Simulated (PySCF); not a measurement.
**Question.** Write Cartesian coordinates for InChI=1S/C7H7N/c1-2-7-5-3-4-6-8-7/h2-6H,1H2 as optimised with GFN2-xTB.

**Answer.** 
```xyz
15
C7H7N angstrom
C      2.7853    0.1070    0.3997
C      1.7725   -0.6805    0.0609
C      0.3883   -0.2246   -0.0072
C     -0.6329   -1.1083   -0.3690
C     -1.9346   -0.6450   -0.4249
C     -2.1848    0.6838   -0.1187
C     -1.1050    1.4842    0.2288
N      0.1375    1.0523    0.2838
H      2.6106    1.1407    0.6429
H      3.7995   -0.2507    0.4431
H      1.9323   -1.7222   -0.1858
H     -0.4018   -2.1376   -0.6007
H     -2.7422   -1.3081   -0.7024
H     -3.1849    1.0874   -0.1481
H     -1.2441    2.5296    0.4757
```

Orientation and origin are arbitrary. Atoms count from 1 in this order. The 6-membered ring C3–C4–C5–C6–C7–N8 has internal angles of 117.9° to 123.7°; it is planar, 0.00 Å rms from its mean plane, widest ring torsion 0°. The 6 C–C bonds span 1.327 Å (C1=C2, drawn double) to 1.459 Å (C2–C3, drawn single), a spread of 0.132 Å. The 8 heavy atoms lie in one plane (0.001 Å rms). Of the pairs four or more bonds apart, N8···H9 is among the closest relative to their van der Waals radii: 2.50 Å, 91 % of the sum of Bondi's values.

Bonds between heavy atoms (Å): C1=C2 1.327, C2–C3 1.459, C3–C4 1.398, C4–C5 1.383, C5–C6 1.386, C6–C7 1.388, C7–N8 1.317, C3–N8 1.333.

The geometry is computed with GFN2-xTB (gas phase).

Point group: Cs (tolerance 0.08 Å). Not checked by GFN2-xTB frequencies. One conformer, not necessarily the lowest (C1–C2–C3–C4 180°).

Timing: the B3LYP/pcJ-1 indirect spin-spin coupling run behind this (15 atoms in its input) took 58 s of wall time on one thread (processor not recorded).
